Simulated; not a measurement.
The numbers below are computed, except where a source is named.
Charge is removed step by step from the 6d down level of neutral tennessine, starting from [Rn] 5f14 6d(up 5, down 5) 7s2 7p5. Code: a radial shooting solver on a logarithmic mesh with Libxc functionals. Model: scalar-relativistic Kohn-Sham, PBE, spin-polarised, spherical densities, finite nucleus; open shells are filled with parallel spins first (spin-orbit coupling, left out, can overturn this in heavy ions); Fermi nuclear charge, rms radius 6.13 fm (estimated from 0.836 A^(1/3) + 0.57 fm).

removed (e)  E - E(0) (eV)  eigenvalue (eV)  E minus straight line (eV)
0                    0.000          -31.116                       0.000
0.125                3.972          -32.471                      -0.619
0.25                 8.114          -33.852                      -1.067
0.375               12.431          -35.258                      -1.341
0.5                 16.925          -36.688                      -1.437
0.625               21.599          -38.139                      -1.354
0.75                26.455          -39.610                      -1.089
0.875               31.496          -41.102                      -0.638
1                   36.725          -42.612                       0.000

Removing the whole electron costs 36.725 eV by Delta-SCF, against 31.116 eV from minus the eigenvalue at the starting occupation. Slater's transition state (half an electron removed) gives 36.688 eV. Integrating minus the eigenvalue over the occupation (Janak's theorem) gives 36.746 eV. In this scalar-relativistic scheme the density is built from large components alone, so the theorem holds only approximately. The mean slope of the eigenvalue, de/dn, is 11.5 eV per electron.

Time and hardware: 9 timed runs behind this took 0.47 to 0.5 s of wall time each (median 0.49 s), on one thread (processor not recorded).
